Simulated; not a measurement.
**Energy profile**

The step: C₂H₇InO ([CH3][In]([CH3])[OH]) → C₂H₅In ([CH2][In][CH3]) + H₂O; bonds formed: O2–H4; bonds broken: In1–O2, C3–H4 (atoms numbered as in the saddle structure below).

```xyz
11
angstrom
In -0.2094 0.2148 0.5382
O 0.8296 -0.1103 -1.5504
C 0.5495 2.0212 -0.1039
H 0.9465 0.9391 -1.2716
C -0.8217 -1.7448 1.0898
H 0.6223 -0.2566 -2.4772
H -0.2800 2.6747 -0.4015
H 1.1425 2.5304 0.6608
H -1.1898 -1.7723 2.1150
H 0.0257 -2.4240 0.9854
H -1.6152 -2.0724 0.4154
```

Electronic energies by CCSD(T) at an estimated basis limit (MP2 extrapolated from triple and quadruple zeta, plus CCSD(T) − MP2 in triple zeta), on PBE0-D4/def2-TZVP structures; C₂H₇InO, closed shell; no counterpoise correction. Program: an electronic-structure code. Basis: def2-TZVPP and def2-QZVPP. Cores are frozen in the correlated methods. Filled d shells of the heavier atoms are correlated. Core potentials replace the inner electrons of the atoms past krypton. The def2 sets are not built for correlating such inner shells, so the correlated values are less sure here. Extrapolation: Hartree–Fock as exp(−7.88 √X), correlation as X^−2.97.

Give the profile in eV, counted from the start structure. (An estimate is asked for; the value comes from the calculation.)

Computed:
```tsv
point	eV
start structure	0.000
saddle	2.338
end structure	2.188
separated: C₂H₅In (linked as [CH2][In][CH3]; In1, C3, C5, H7, H8, H9, H10, H11; singlet) + H₂O (O2, H4, H6; singlet)	2.690
```

No T1 diagnostic of these runs exceeds 0.017. The restricted Hartree–Fock reference is unstable towards an unrestricted one at one or more of these structures.

For scale, one of the runs: CCSD(T)/def2-TZVPP, 241 basis functions, launched by `dft run in.yaml --threads 8 --pin off --events-out ev --progress --plain --max-ram 19148MiB`. Hardware: 8 CPU threads of an Arm Neoverse N1, shared host. Wall time 2.4 min; peak host memory 5.2 GiB.
